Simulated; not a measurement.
`CCO[SiH](C)F` + HBr → `C[SiH](F)Br` + `CCO`  (ligand exchange at the Si–O bond)

Isolated molecules relaxed with PBE0-D4/def2-TZVP; ΔE leaves out vibrations. CBS: MP2 limit from def2 TZ/QZ plus the TZ coupled-cluster correction, frozen cores. DFT in def2-TZVPP. B3LYP here is the variant with VWN-RPA as its local correlation; programs differ in this. For Br outer-core shells are correlated without core-valence functions, which leaves a few kJ/mol of doubt a bond. Scalar relativity is left out up to krypton. One conformer a species, not always the lowest.

CCSD(T)/CBS gives +11.4 kJ/mol.

Task: Another level gave +16.3 kJ/mol. Which?
A. B3LYP-D4/def2-TZVPP
B. r2SCAN-D4/def2-TZVPP
C. PBE/def2-TZVPP
D. PBE0-D4/def2-TZVPP

Result: A. B3LYP-D4 16.3, PBE0-D4 4.8, PBE 0.8, r2SCAN-D4 10.2 kJ/mol.

Largest T1 diagnostic among the species: 0.011.

The D4 term adds +3.6 kJ/mol with B3LYP and +2.5 kJ/mol with PBE0; it sums over pairs of atoms, weighted by their polarisabilities, and B3LYP, whose exchange is more repulsive, gets the larger term.

CCSD(T)/CBS has its own doubt, a few kJ/mol and more with outer-core shells, so smaller differences from it don't rank the levels.

Wall times of runs on species here: PBE0-D4/def2-TZVP vibrational analysis (3 runs), 3.5 s to 1.7 min each. They ran on 2 to 4 threads of AMD EPYC 7R13 or Intel Xeon Platinum 8259CL (where recorded). Some shared hosts; development build.
